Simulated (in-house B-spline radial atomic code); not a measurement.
Ionisation energies with and without relativity, with size and susceptibility from the Dirac run. Dirac energy differences include first-order Breit, QED and recoil terms. NIST's values go from ground level to ground level; the uncertainty of those that are theory runs from under 0.1 % in few-electron ions to several per cent in heavy many-electron ones. Computed with a B-spline radial code for spherical atoms: non-relativistic Hartree-Fock and Dirac-Hartree-Fock, averages of the configuration (point nuclei without relativity, finite nuclei with it).

For ions that NIST doesn't list, the configuration is carried over from the isoelectronic series.

Some pairs differ by more than the removed electron.

```
ion           configuration     configuration after  ionisation non-relativistic (eV)  ionisation Dirac Breit and QED (eV)  tabulated value (eV)    tabulated kind  radius at density 0.001 (bohr)  diamagnetic susceptibility (10⁻⁶ cm³/mol)
  C            [He] 2s2 2p2            [He] 2s2 2p1                             9.999                                9.995              11.26029          measured                           3.634                                    -11.123
  V            [Ar] 3d3 4s2                [Ar] 3d4                             6.604                                6.846              6.746187          measured                           4.824                                    -37.294
 Se       [Ar] 3d10 4s2 4p4       [Ar] 3d10 4s2 4p3                             9.940                                9.906              9.752368          measured                           4.283                                    -32.466
 Nb            [Kr] 4d4 5s1                [Kr] 4d4                             5.176                                5.420               6.75885          measured                            4.82                                    -48.096
 In       [Kr] 4d10 5s2 5p1           [Kr] 4d10 5s2                                 ?                                    ?                     ?          measured                               ?                                          ?
 Xe       [Kr] 4d10 5s2 5p6       [Kr] 4d10 5s2 5p5                                 ?                                    ?                     ?          measured                               ?                                          ?
 Au      [Xe] 4f14 5d10 6s1          [Xe] 4f14 5d10                             5.916                                7.655              9.225554          measured                           4.285                                    -47.484
 Po  [Xe] 4f14 5d10 6s2 6p4  [Xe] 4f14 5d10 6s2 6p3                                 ?                                    ?                     ?          measured                               ?                                          ?
 Ra                [Rn] 7s2                [Rn] 7s1                             3.907                                4.351              5.278424          measured                           5.572                                    -92.321
  U        [Rn] 5f3 6d1 7s2            [Rn] 5f3 7s2                                 -                                4.511               6.19405          measured                           5.464                                    -86.526
 Cm        [Rn] 5f7 6d1 7s2            [Rn] 5f7 7s2                             6.504                                4.343              5.992241          measured                           5.314                                    -80.238
 Rf       [Rn] 5f14 6d2 7s2       [Rn] 5f14 6d1 7s2                             7.470                                4.537                  6.02  tabulated theory                            5.05                                    -70.987
 Fl  [Rn] 5f14 6d10 7s2 7p2  [Rn] 5f14 6d10 7s2 7p1                             5.887                                6.228                     -                 -                           4.819                                     -74.59
 Ts  [Rn] 5f14 6d10 7s2 7p5  [Rn] 5f14 6d10 7s2 7p4                             9.054                               10.089                     -                 -                           4.912                                    -78.082
```

Fill in the row of In.

ionisation non-relativistic (eV): 5.191; ionisation Dirac Breit and QED (eV): 5.131; tabulated value (eV): 5.786356; radius at density 0.001 (bohr): 4.73; diamagnetic susceptibility (10⁻⁶ cm³/mol): -47.46.

Fill in the row of Xe.

ionisation non-relativistic (eV): 11.685; ionisation Dirac Breit and QED (eV): 11.668; tabulated value (eV): 12.12984; radius at density 0.001 (bohr): 4.414; diamagnetic susceptibility (10⁻⁶ cm³/mol): -48.469.

Fill in the row of Po.

ionisation non-relativistic (eV): 8.532; ionisation Dirac Breit and QED (eV): 8.576; tabulated value (eV): 8.41807; radius at density 0.001 (bohr): 4.748; diamagnetic susceptibility (10⁻⁶ cm³/mol): -60.791.

Timing: 55 timed runs behind this took 0.03 to 3.8 s of wall time each (median 0.95 s), on one thread (processor not recorded).
